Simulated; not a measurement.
Total energies of C68H66, a nanocrystal cut from cubic diamond from the program at PBE0-D4/def2-SVP, gas phase (1 Eh = 27.2114 eV = 2625.5 kJ/mol). The reference geometry is relaxed at r2SCAN-D4/def2-SVP.

```tsv
state	geometry	energy (Eh)
charge 0 singlet	reference	-2626.77485
charge 1 doublet	reference	-2626.51489
charge -1 doublet	reference	-2626.70043
free C atom (triplet)	–	-37.76066
free H atom (doublet)	–	-0.50029
```

Single mean-field runs in def2-SVP are fitted with def2-universal-jkfit.

Problem. Work out the vertical ionisation energy to the doublet.

Solution. E(charge 1 doublet) − E(charge 0 singlet) = -2626.51489 − (-2626.77485) = 0.25996 Eh = 7.07 eV. For comparison, −ε of the highest occupied level is 6.00 eV at this level, 1.07 eV less.

Problem. Work out the vertical electron affinity, to the doublet.

Solution. E(charge 0 singlet) − E(charge -1 doublet) = -2626.77485 − (-2626.70043) = -0.07442 Eh = -2.03 eV; negative, so the extra electron isn't bound. The basis lacks diffuse functions, which makes affinities too small.

Problem. Give the fundamental gap IE − EA, the Mulliken electronegativity (IE + EA)/2 and the hardness (IE − EA)/2.

Solution. From the values in Eh: IE − EA = 0.25996 − (-0.07442) = 0.33438 Eh = 9.10 eV; (IE + EA)/2 = 2.52 eV; (IE − EA)/2 = 4.55 eV. The HOMO–LUMO gap of the same run is 7.28 eV, 1.82 eV smaller than the fundamental gap.

Problem. What is the binding energy per atom against free atoms?

Solution. Atoms: 68 × (-37.76066) + 66 × (-0.50029) = -2600.74402 Eh. Binding: -2600.74402 − (-2626.77485) = 26.03083 Eh = 708.34 eV, or 5.29 eV for each of 134 atoms (no zero-point energy, no counterpoise term).

At PBE0-D4/def2-SVP the highest occupied level of the charge -1 doublet lies above zero (up to 3.00 eV). By energy differences it is unbound by 2.03 eV (vertical, against the charge 0 singlet, at PBE0-D4/def2-SVP) and held by the finite basis.

Run times: 3 timed runs behind this (PBE0-D4/def2-SVP single point; inputs of 134 atoms) took 21 to 66 s of wall time each, on one NVIDIA H100 GPU, with 11 threads of AMD EPYC 7R13. Launch command: `dft run in.yaml --threads 11 --pin off --events-out ev --progress --plain --max-ram 174080MiB --backend cuda --devices 0, --max-vram 75GiB`. The hosts were shared, and the program was a development build.
